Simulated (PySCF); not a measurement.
**Computed vibrations of Pm(CN)3**

Pm(CN)3 (singlet in the valence; each metal's 4f electrons, 4 of them, lie in its core potential, out of spins and levels). PySCF 2.14.0, RKS PBE, Pm lcecp-1-SVP with ECP50, C def2-SVP, N def2-SVP; non-relativistic Hamiltonian with scalar-relativistic core potentials where named; density fitting; no spin-orbit coupling. Central differences of gradients.

```xyz
7

Pm    0.0000    0.0000    0.0000
C     2.4113    0.0000    0.0000
N     3.5924    0.0000    0.0000
C    -1.2056    2.0883    0.0000
N    -1.7962    3.1111    0.0000
C    -1.2057   -2.0882    0.0000
N    -1.7962   -3.1111    0.0000
```

Run from Python with OMP_NUM_THREADS=2. Where DIIS fails, smearing, a level shift and second-order steps follow.
It took 54 s on 2 threads of Arm Neoverse V1, with other jobs on the host.

Task: What are the harmonic wavenumbers and infrared intensities?

Result: Modes are labelled in D3h; negative numbers are unstable modes, those under 60 cm⁻¹ near the noise; a finer grid moves soft modes by up to 10 cm⁻¹.
```
cm⁻¹  km/mol  symmetry
 -41       –      a2''
  46     7.8        e'
  46     7.8        e'
  87     2.4      a2''
 113     0.0       e''
 113     0.0       e''
 132     0.0       a2'
 217     0.0        e'
 217     0.0        e'
 330     0.0       a1'
 357   131.5        e'
 357   131.5        e'
2163   154.3        e'
2163   154.3        e'
2167     0.0       a1'
```

Task: Is this a minimum?

Result: Probably not: 1 unstable, though so soft as to be near the noise; the lowest moves the atoms so:
```
Pm   0.00  0.00  0.21
C    0.00  0.00 -0.43
N    0.00  0.00 -0.36
C    0.00  0.00 -0.43
N    0.00  0.00 -0.36
C    0.00  0.00 -0.43
N    0.00  0.00 -0.36
```

An lcecp potential fixes the number of 4f electrons, so in runs with it no electron can move into or out of that shell.
